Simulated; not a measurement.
`CC(=N)C[SeH]` + `N=C(O)[SiH3]` → `N=C(O)[SiH2][SeH]` + `CC(C)=N`  (formal exchange of groups at the Se–C bond)

Gas-phase electronic energies from the program, PBE0-D4/def2-TZVP geometries. CCSD(T)/CBS adds triple-zeta CCSD(T) − MP2 to the extrapolated MP2 energy (def2 sets, frozen cores). Functionals use def2-TZVPP. For Se outer-core shells are correlated without core-valence functions, which leaves a few kJ/mol of doubt a bond. Scalar relativity is left out up to krypton. Each species was taken in one conformer, which may not be the lowest.

`CC(=N)C[SeH]`:

```xyz
12

C     1.279   -0.313    0.144
C    -0.170   -0.413    0.515
N    -0.627   -0.879    1.602
C    -1.163    0.078   -0.493
Se   -1.132    2.030   -0.710
H     1.555    0.730   -0.026
H     1.917   -0.721    0.929
H     1.474   -0.855   -0.786
H     0.132   -1.183    2.213
H    -0.999   -0.358   -1.479
H    -2.168   -0.163   -0.154
H    -0.097    2.048   -1.753
```

`N=C(O)[SiH3]`:

Cartesian coordinates in Å:
```
N -0.790 0.796 -1.304
C -0.337 0.559 -0.148
O -0.529 1.458 0.837
Si 0.633 -0.970 0.432
H -0.581 0.045 -1.955
H -1.026 2.194 0.447
H 0.754 -1.869 -0.743
H 1.978 -0.563 0.908
H -0.102 -1.649 1.526
```

`N=C(O)[SiH2][SeH]`:

Cartesian coordinates in Å:
```
N -0.993 1.394 -0.205
C -0.084 0.715 0.351
O 0.298 0.754 1.648
Si 0.847 -0.565 -0.695
Se -0.024 -2.637 -0.348
H -1.476 2.033 0.433
H -0.255 1.380 2.135
H 0.736 -0.149 -2.109
H 2.259 -0.664 -0.254
H -1.308 -2.260 -0.956
```

`CC(C)=N`:

Z-matrix (Å, degrees):
```
C
C 1 1.502
H 1 1.091 2 111.6
H 1 1.094 2 110.5 3 121.2
H 1 1.094 2 110.4 3 -121.1
C 2 1.497 1 115.9 3 -179.5
N 2 1.268 1 125.1 3 0.5
H 6 1.094 2 110.6 1 -58.5
H 6 1.088 2 110.2 1 -179.6
H 6 1.094 2 110.5 1 59.5
H 7 1.021 2 110.6 1 -0.0
```

```json
{"level": "PBE-D4", "ΔE (eV)": "-0.98"}
{"level": "r2SCAN-D4", "ΔE (eV)": "-1.02"}
{"level": "B2PLYP", "ΔE (eV)": "-0.98"}
{"level": "PBE", "ΔE (eV)": "-0.99"}
{"level": "r2SCAN", "ΔE (eV)": "-1.03"}
{"level": "MP2/def2-TZVPP", "ΔE (eV)": "-0.95"}
{"level": "MP2/CBS(def2)", "ΔE (eV)": "-1.00"}
{"level": "CCSD/CBS(def2)", "ΔE (eV)": "-1.00"}
```

Problem. What does CCSD(T)/CBS give? (Best estimate.)

Solution. The program gave: -0.98 eV. The listed levels differ from it by 0.00, -0.04, 0.00, -0.01, -0.05, 0.03, -0.02, -0.02 eV.

Largest T1 diagnostic among the species: 0.014.

From PBE to PBE0 (25 % exact exchange), in def2-TZVPP and without D4, ΔE moves by −0.03 eV. In def2-TZVPP, CCSD(T) changes the Hartree–Fock value by +0.10 eV (the triples alone add +0.02 eV) and MP2 changes it by +0.08 eV.

CCSD(T)/CBS has its own doubt, a few kJ/mol and more with outer-core shells, so smaller differences from it don't rank the levels.

Wall-clock times of runs on species here (9 to 12 atoms): PBE-D4/def2-TZVPP single point (4 runs), 1.6 to 7 s each; PBE0-D4/def2-TZVPP single point (4 runs), 2 to 7 s each; r2SCAN-D4/def2-TZVPP single point (4 runs), 2.5 to 10 s each; PBE0-D4/def2-TZVP relaxation (4 runs), 15 to 83 s each; PBE0-D4/def2-TZVP vibrational analysis (3 runs), 68 s to 4.8 min each; CCSD(T)/def2-TZVPP single point (4 runs), 27 s to 5.8 min each. They ran on 2 to 4 threads of various Arm Neoverse and Intel Xeon processors (where recorded). Some hosts were shared with other jobs. The program was a development build.
